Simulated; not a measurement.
Reactions of `C=C(O)C#N`.

Calculated with an electronic-structure code (gas phase, PBE0-D4/def2-TZVP geometries, no zero-point term in ΔE). CCSD(T)/CBS adds triple-zeta CCSD(T) − MP2 to the extrapolated MP2 energy (def2 sets, frozen cores). This one scheme is used for every species, atoms too. No spin–orbit coupling; open shells (•) take unrestricted orbitals. Spin–orbit coupling would lower the free atoms: a little for C, O. Bonds to Br are less sure, by a few kJ/mol each and by 10 to 20 or more in all where they break to atoms, as the def2 sets lack core-valence functions. Scalar relativity is left out up to krypton. Each species was taken in one conformer, which may not be the lowest.

```csv
reaction,MP2/CBS(def2) (kJ/mol),HF/CBS(def2) (kJ/mol),CCSD(T)/CBS(def2) (kJ/mol)
`C=C(O)C#N` + `SS` → `C=C(O)SS` + `C#N`,0,30,6
`C=C(O)C#N` → `C=C1OC1=N`,165,187,163
`C=C(O)C#N` → `C#COC=N`,181,181,178
`C=C(O)C#N` → 3 C• + 3 H• + N• + O•,3726,2435,3600
`C=C(O)C#N` + H₂ → `C=CC#N` + H₂O,-96,-109,-96
`C=C(O)C#N` → `C=C1N=C1O`,167,178,168
`C=C(O)C#N` → `CC(=O)C#N`,-33,-44,-32
`C=C(O)C#N` + HBr → `C=C(O)Br` + `C#N`,39,51,42
`C=C(O)C#N` + NH₃ → `C=C(N)C#N` + H₂O,-30,-20,-25
```

Largest T1 diagnostic: 0.016, for `C=C1OC1=N`.

Wall-clock times of runs on species here: PBE0-D4/def2-TZVP vibrational analysis (14 runs), 0.15 s to 2.9 min each. They ran on 2 to 4 threads of various AMD EPYC and Arm Neoverse processors (where recorded), plus one NVIDIA H100 GPU for one of the runs. Some shared hosts and GPUs; development build.
